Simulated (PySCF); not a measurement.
Species: C2H10N2Si.
Atom-mapped SMILES: `[CH3:1][CH2:2][NH:3][SiH2:4][NH2:5]` (hydrogens: H6, H7, H8 on C1; H9, H10 on C2; H11 on N3; H12, H13 on Si4; H14, H15 on N5)

The same species was optimised twice, with GFN2-xTB and with PBE0-D3(BJ)/def2-SVP (PySCF), and the same property calculations (PySCF, gas phase) were run on both structures.

| coordinate | GFN2-xTB | PBE0-D3(BJ)/def2-SVP | change |
| --- | --- | --- | --- |
| Si4–H13 (Å) | 1.471 | 1.502 | +0.031 |
| Si4–H12 (Å) | 1.471 | 1.502 | +0.031 |
| C1–H6 (Å) | 1.087 | 1.102 | +0.015 |
| C1–H7 (Å) | 1.087 | 1.101 | +0.014 |
| C1–H8 (Å) | 1.088 | 1.102 | +0.014 |
| C2–H9 (Å) | 1.092 | 1.103 | +0.011 |
| C2–H10 (Å) | 1.097 | 1.106 | +0.009 |
| N3–Si4 (Å) | 1.718 | 1.726 | +0.008 |
| C1–C2 (Å) | 1.528 | 1.523 | -0.005 |
| N3–H11 (Å) | 1.010 | 1.015 | +0.005 |
| C2–N3 (Å) | 1.440 | 1.445 | +0.005 |
| Si4–N5 (Å) | 1.726 | 1.724 | -0.002 |
| N3–Si4–N5 (°) | 102.7 | 108.0 | +5.3 |
| C2–N3–Si4 (°) | 123.0 | 126.3 | +3.3 |
| H9–C2–H10 (°) | 108.1 | 105.5 | -2.6 |
| C2–N3–H11 (°) | 111.5 | 113.8 | +2.3 |
| H12–Si4–H13 (°) | 109.4 | 107.1 | -2.3 |
| N3–Si4–H12 (°) | 104.8 | 103.4 | -1.4 |
| C2–C1–H7 (°) | 109.9 | 110.9 | +1.0 |
| H7–C1–H8 (°) | 108.5 | 107.5 | -1.0 |
| C1–C2–N3–Si4 (°) | -82 | -92 | -10 |
| C2–N3–Si4–N5 (°) | -179 | -151 | +28 |

Rotational constants: A = 10436, B = 1824, C = 1757 MHz (GFN2-xTB) against A = 11940, B = 1698, C = 1617 MHz (PBE0-D3(BJ)/def2-SVP). Point groups within 0.08 Å: C1 and C1. End groups have turned between the structures, so H14, H15 are left out of the comparison.

On the GFN2-xTB structure: C1s of C1 (eV) 290.39 [delta-SCF UKS SCAN, pcX-2 on the ionised atom, pcseg-1 elsewhere, spin-free X2C]; C1s of C2 (eV) 291.37 [delta-SCF UKS SCAN, pcX-2 on the ionised atom, pcseg-1 elsewhere, spin-free X2C]; N1s of N3 (eV) 404.08 [delta-SCF UKS SCAN, pcX-2 on the ionised atom, pcseg-1 elsewhere, spin-free X2C]; Si1s of Si4 (eV) 1846.58 [delta-SCF UKS SCAN, pcX-2 on the ionised atom, pcseg-1 elsewhere, spin-free X2C]; Si2p of Si4 (eV) 106.85 [delta-SCF UKS SCAN, pcX-2 on the ionised atom, pcseg-1 elsewhere, spin-free X2C]; N1s of N5 (eV) 404.47 [delta-SCF UKS SCAN, pcX-2 on the ionised atom, pcseg-1 elsewhere, spin-free X2C].

Task: What do these properties become on the PBE0-D3(BJ)/def2-SVP structure?

Result: 
```json
{"property": "C1s of C1 (eV)", "level": "delta-SCF UKS SCAN, pcX-2 on the ionised atom, pcseg-1 elsewhere, spin-free X2C", "on GFN2-xTB": "290.39", "on PBE0-D3(BJ)/def2-SVP": "290.44", "change": "+0.05"}
{"property": "C1s of C2 (eV)", "level": "delta-SCF UKS SCAN, pcX-2 on the ionised atom, pcseg-1 elsewhere, spin-free X2C", "on GFN2-xTB": "291.37", "on PBE0-D3(BJ)/def2-SVP": "291.41", "change": "+0.04"}
{"property": "N1s of N3 (eV)", "level": "delta-SCF UKS SCAN, pcX-2 on the ionised atom, pcseg-1 elsewhere, spin-free X2C", "on GFN2-xTB": "404.08", "on PBE0-D3(BJ)/def2-SVP": "404.09", "change": "+0.01"}
{"property": "Si1s of Si4 (eV)", "level": "delta-SCF UKS SCAN, pcX-2 on the ionised atom, pcseg-1 elsewhere, spin-free X2C", "on GFN2-xTB": "1846.58", "on PBE0-D3(BJ)/def2-SVP": "1846.68", "change": "+0.10"}
{"property": "Si2p of Si4 (eV)", "level": "delta-SCF UKS SCAN, pcX-2 on the ionised atom, pcseg-1 elsewhere, spin-free X2C", "on GFN2-xTB": "106.85", "on PBE0-D3(BJ)/def2-SVP": "106.90", "change": "+0.05"}
{"property": "N1s of N5 (eV)", "level": "delta-SCF UKS SCAN, pcX-2 on the ionised atom, pcseg-1 elsewhere, spin-free X2C", "on GFN2-xTB": "404.47", "on PBE0-D3(BJ)/def2-SVP": "404.47", "change": "0.00"}
```

The heavy atoms differ by 0.212 Å rms after alignment. Among the bonds compared Si4–H12 and Si4–H13 change most and about equally (+0.031 Å). Changes are differences of the printed values. Neither structure is proved a minimum here.

Conformer computed: `[CH3:1][CH2:2][NH:3][SiH2:4][NH2:5]`: C1–C2–N3–Si4 -92°, C2–N3–Si4–N5 -151°, H–N5–Si4–N3 -151°, H–N5–Si4–N3 61°.

Cost: 3 timed runs behind this (inputs of 15 atoms) took 45 s to 2.4 min of wall time each, on one thread of Arm Neoverse V1 or Intel Xeon at 2.5 GHz. For example: PBE0-D3(BJ)/def2-SVP geometry optimisation, 52 s. The hosts were shared with other jobs, which can slow a run.
